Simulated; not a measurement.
Reactions of Al2FH7Si2 (`[F][AlH][SiH2][SiH2][AlH2]`).

Gas-phase electronic energies from the program, PBE0-D4/def2-TZVP geometries. CBS: MP2 limit from def2 TZ/QZ plus the TZ coupled-cluster correction, frozen cores. This one scheme is used for every species. DFT in def2-TZVPP. For Ga outer-core shells are correlated without core-valence functions, which leaves a few kJ/mol of doubt a bond. Scalar relativity is left out up to krypton. Each species was taken in one conformer, which may not be the lowest. Close contacts that the SMILES don't draw, and that count in the energies: Al···F 1.96 Å in `[F][AlH][SiH2][SiH2][AlH2]`; S···Al 2.52 Å in `[AlH2][SiH2]CS[SiH3]`; H···Al 2.01 Å in `[AlH2][SiH2][SiH2][SiH3]`.

| reaction | HF/CBS(def2) (kJ/mol) | PBE-D4 (kJ/mol) |
| --- | --- | --- |
| `[F][AlH][SiH2][SiH2][AlH2]` + CH₄ → `C[SiH2][SiH2][AlH2]` + `[F][AlH2]` | 56 | 92 |
| `[F][AlH][SiH2][SiH2][AlH2]` + `CBS[SiH3]` → `CB[SiH2][SiH2][AlH2]` + `[F][AlH][S][SiH3]` | 44 | 55 |
| `[F][AlH][SiH2][SiH2][AlH2]` + `C#CO` → `C#C[SiH2][AlH2]` + `O[SiH2][AlH][F]` | -163 | -90 |
| `[F][AlH][SiH2][SiH2][AlH2]` + PH₃ → `[F][AlH][PH2]` + `[AlH2][SiH2][SiH3]` | 1 | 25 |
| `[F][AlH][SiH2][SiH2][AlH2]` + `CC(C)N` → `CC(C)[NH][AlH][F]` + `[AlH2][SiH2][SiH3]` | -53 | -13 |
| `[F][AlH][SiH2][SiH2][AlH2]` + `OCS[SiH3]` → `[AlH2][SiH2]CS[SiH3]` + `O[SiH2][AlH][F]` | -117 | -91 |
| `[F][AlH][SiH2][SiH2][AlH2]` + CH₃SH → `C[S][AlH][F]` + `[AlH2][SiH2][SiH3]` | -63 | -31 |
| `[F][AlH][SiH2][SiH2][AlH2]` + H₂S → `[F][AlH][SH]` + `[AlH2][SiH2][SiH3]` | -76 | -36 |
| `[F][AlH][SiH2][SiH2][AlH2]` + `CO[CH2][GaH2]` → `[AlH2][SiH2][SiH2][GaH2]` + `CO[CH2][AlH][F]` | 27 | 27 |
| `[F][AlH][SiH2][SiH2][AlH2]` + `OB[SiH3]` → `O[BH][AlH][F]` + `[AlH2][SiH2][SiH2][SiH3]` | 73 | 59 |

Q: Give the CCSD(T)/CBS values in the same order. (An estimate is asked.)

A: The calculation gave: 82, 50, -129, 21, -26, -111, -40, -47, 37, 66 kJ/mol.

Largest T1 diagnostic: 0.014, for `OB[SiH3]`.

Wall times of runs on species here (3 to 15 atoms): PBE-D4/def2-TZVPP single point (27 runs), 0.2 to 15 s each on 2 to 4 threads, plus one NVIDIA H100 GPU for one of the runs; PBE0-D4/def2-TZVP vibrational analysis (23 runs), 1.7 s to 5.3 min each on 2 to 4 threads. They ran on various AMD EPYC, Arm Neoverse and Intel Xeon processors (where recorded). Some hosts and some GPUs were shared with other jobs. The program was a development build.
